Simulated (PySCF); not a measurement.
Question: Give a PBE0-D3(BJ)/def2-SVP geometry of `O=C([SiH3])CCF`.

Answer: 
```xyz
13
C3H7FOSi angstrom
O      0.5980   -1.1156    1.8119
C      0.4721   -0.6310    0.7105
Si     1.8421    0.6008    0.0852
C     -0.7469   -0.9281   -0.1428
C     -1.6216    0.2958   -0.3264
F     -0.9056    1.2997   -0.9420
H      1.5423    1.9426    0.6630
H      3.1428    0.1062    0.6212
H      1.9011    0.6820   -1.4034
H     -1.3241   -1.7238    0.3543
H     -0.4204   -1.2870   -1.1339
H     -2.4976    0.0603   -0.9524
H     -1.9777    0.6737    0.6468
```

Any rigid rotation of these coordinates is as good. Atoms count from 1 in this order. Of the pairs four or more bonds apart, Si3···F6 is among the closest relative to their van der Waals radii: 3.02 Å, 84 % of the sum of Bondi's values. Si3 (SiH3 silicon) is tetrahedral (angles from 106.8° to 112.5°).

Bonds between heavy atoms (Å): O1=C2 1.210, C2–Si3 1.946, C2–C4 1.517, C4–C5 1.515, C5–F6 1.378.

Computed with PBE0-D3(BJ)/def2-SVP geometry optimisation, gas phase (PySCF 2.14.0).

Point group: C1 (no symmetry element, even within 0.4 Å). Stationary, but not proved a minimum. One conformer, not necessarily the lowest (O1–C2–C4–C5 112°, C2–C4–C5–F6 60°).

The PBE0-D3(BJ)/def2-SVP geometry optimisation behind this (13 atoms in its input) needed 56 s of wall time on one thread of Arm Neoverse V1, with a peak memory of 0.51 GiB. The host was shared, so the time is rough.
